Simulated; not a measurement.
The numbers below are computed, except where a source is named.
Dispersion coefficients C6 (hartree bohr^6) between ground-configuration atoms and ions, from the Casimir-Polder integral (3/pi) of alpha_A(iw) alpha_B(iw). Code: a radial shooting solver on a logarithmic mesh with Libxc functionals. Model: scalar-relativistic Kohn-Sham, LDA (Slater exchange, VWN5 correlation), spin-unpolarised, spherical densities, finite nucleus; Fermi nuclear charge, rms radius of each element as measured or else 0.836 A^(1/3) + 0.57 fm. Response by self-consistent Sternheimer equations with the Hartree and adiabatic LDA kernel, the relativistic mass of each level held fixed and spin-orbit coupling left out. For heavy and open-shell atoms this level of theory can miss by tens of per cent.

| C6 | Cd+ | Li+ | Sr+ | Fr+ | Ho | Cm+ | Sr | Cl3+ |
|---|---|---|---|---|---|---|---|---|
| Cd+ | 123.1 |  |  |  |  |  |  |  |
| Li+ | 2.678 | 0.09109 |  |  |  |  |  |  |
| Sr+ | 253.4 | 4.190 | 638.2 |  |  |  |  |  |
| Fr+ | 158.9 | 3.726 | 301.6 | 211.8 |  |  |  |  |
| Ho | 438.7 | 6.940 | 1127 | 516.4 | 1994 |  |  |  |
| Cm+ | 295.1 | 5.557 | 665.6 | 367.3 | 1165 | 740.4 |  |  |
| Sr | 493.0 | 7.335 | 1316 | 570.4 | 2336 | 1331 | 2755 |  |
| Cl3+ | 36.69 | 0.9002 | 67.27 | 49.55 | 114.5 | 83.28 | 125.6 | 11.68 |

Static polarisabilities (bohr^3): Cd+ ([Kr] 4d10 5s1) 20.56, Li+ ([He]) 0.2149, Sr+ ([Kr] 5s1) 78.26, Fr+ ([Rn]) 20.49, Ho ([Xe] 4f11 6s2) 139.8, Cm+ ([Rn] 5f7 7s2) 62.63, Sr ([Kr] 5s2) 178.3, Cl3+ ([Ne] 3s2 3p2) 4.307. The combination rule 2 Ca Cb / ((alpha_b/alpha_a) Ca + (alpha_a/alpha_b) Cb) gives 60.27 for Sr+-Cl3+, against 67.27 from the integral.

Run times: 8 timed runs behind this took 0.08 to 1.3 s of wall time each (median 0.69 s), on one thread (processor not recorded).
